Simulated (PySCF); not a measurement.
An unknown is described by computed data only.

Formula: C2H6GeSi.

| Property | Result |
| --- | --- |
| Triplet | lowest triplet excitation (Tamm–Dancoff): 4.75 eV [TDA PBE0/def2-SVPD] |
| 1H NMR | chemical shifts (computed TMS as zero) by class: 4.39 (2 H), 3.49 (3 H), 2.46 (1 H) ppm [GIAO KT3/pcSseg-2] |
| Valence photoelectron | vertical ionisation energy: 9.69 eV [ΔSCF PBE0/def2-SVPD] |
| 13C NMR | chemical shifts (computed TMS as zero) by class: 96.1 (1 C), 73.9 (1 C) ppm [GIAO KT3/pcSseg-2] |
| UV, first state | lowest singlet excitation: 5.84 eV (212 nm, f = 0.002) [TDDFT PBE0/def2-SVPD] |
| Rotational structure | rotational constants A, B, C: 7.960, 1.500, 1.302 GHz [PBE0-D3(BJ)/def2-SVP] |
| Dipole | 0.39 D [PBE0/def2-SVPD] |

Gas-phase values; electronic properties from PySCF, density fitting. Levels stand in brackets. Isolated species at its PBE0-D3(BJ)/def2-SVP geometry, gas phase. Relativistic effects, spin–orbit coupling among them, are left out although an element past zinc is present. NMR classes are plain means over equivalent atoms (diastereotopic ones count apart unless rotation or inversion swaps them), as if these changed places fast.

**Question.** Propose a structure and show how it fits.

**Answer.** Numbering: `[CH:1]#[C:2][SiH2:3][GeH3:4]`. 2 carbons fall into 2 classes; from least to most shielded: terminal alkyne carbon [C1] (96.1 ppm), alkyne carbon [C2] (73.9 ppm). Hydrogen classes from least to most shielded: 2 H on an SiH2 silicon, Si3 (4.39 ppm), 3 H on a germanium bonded to Si and 3 H, Ge4 (3.49 ppm), 1 H on a terminal alkyne carbon, C1 (2.46 ppm). The first electron is taken from the HOMO, whose largest Löwdin shares are 0.23 on the terminal alkyne carbon, 0.23 on the alkyne carbon, 0.20 on the germanium bonded to Si and 3 H and 0.17 on the SiH2 silicon. The optimised geometry has point group Cs and is an asymmetric top. Structure: `C#C[SiH2][GeH3]`. Computed isomers that give other values at the same levels: `[SiH3]C#[C][GeH3]` (13C chemical shifts (computed TMS as zero) by class: 106.6 (1 C), 102.3 (1 C) ppm); `C#[C][GeH2][SiH3]` (rotational constant A: 5.798 GHz; this holds for the one conformer computed). The assignments are read from this structure; whether some other isomer fits the data as well wasn't checked. NMR values of atoms bound to Ge lack the spin–orbit term that these neighbours bring.

Wall time of the runs with 10 atoms in the input: PBE0-D3(BJ)/def2-SVP geometry optimisation (2 runs), 17 s each; KT3/pcSseg-2 NMR shielding (2 runs), 35 to 38 s each; TDDFT PBE0/def2-SVPD, 40 s. They ran on one thread (processor not recorded). The times give a sense of scale, and aren't a controlled comparison.
